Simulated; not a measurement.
All-electron atom: No38+ in [Kr] 4d10 4f14 5s2 5p2. Calculated with a radial shooting solver on a logarithmic mesh with Libxc functionals: scalar-relativistic Kohn-Sham, PBEsol, spin-polarised, spherical densities, finite nucleus; open shells are filled with parallel spins first (spin-orbit coupling, left out, can overturn this in heavy ions); Fermi nuclear charge, rms radius 5.9 fm (estimated from 0.836 A^(1/3) + 0.57 fm).

Normalised radial functions P(r) = r R(r), r in bohr:

r,4d up,4f up,5s up
0.0008291,0.0001,0.0000,0.2151
0.001071,0.0001,0.0000,0.2473
0.001384,0.0002,0.0000,0.2812
0.001802,0.0005,0.0000,0.3162
0.002327,0.0009,0.0000,0.3471
0.003006,0.0018,0.0000,0.3708
0.003914,0.0036,0.0000,0.3809
0.005056,0.0069,0.0001,0.3684
0.006531,0.0133,0.0002,0.3235
0.008437,0.0253,0.0004,0.2361
0.01099,0.0485,0.0010,0.0941
0.01419,0.0894,0.0026,-0.0908
0.01833,0.1604,0.0062,-0.2994
0.02387,0.2820,0.0151,-0.4854
0.03083,0.4634,0.0349,-0.5549
0.03983,0.7121,0.0770,-0.4272
0.05186,1.0076,0.1655,-0.0534
0.067,1.2366,0.3257,0.4363
0.08654,1.2400,0.5923,0.7645
0.1127,0.8113,0.9917,0.5780
0.1456,-0.0739,1.4514,-0.1665
0.188,-1.1659,1.8465,-0.9484
0.2448,-1.9608,1.9880,-0.9362
0.3163,-1.9921,1.7480,0.1164
0.4086,-1.3890,1.2141,1.3676
0.532,-0.6330,0.6126,1.7292
0.6872,-0.1827,0.2135,1.1060
0.8877,-0.0290,0.0447,0.3820
1.156,-0.0020,0.0044,0.0610
1.493,-0.0001,0.0002,0.0043

4d up: eigenvalue -2289.7 eV, 1 radial node at r = 0.143 bohr, <r> = 0.299 bohr, 90 % of the charge inside 0.439 bohr. 4f up: eigenvalue -1843.1 eV, 0 radial nodes, <r> = 0.284 bohr, 90 % of the charge inside 0.431 bohr. 5s up: eigenvalue -1602.7 eV, 4 radial nodes at r = 0.0126, 0.0534, 0.139, 0.309 bohr, <r> = 0.506 bohr, 90 % of the charge inside 0.704 bohr.

Run time: the run behind this took 0.27 s (wall time) on one thread (processor not recorded).
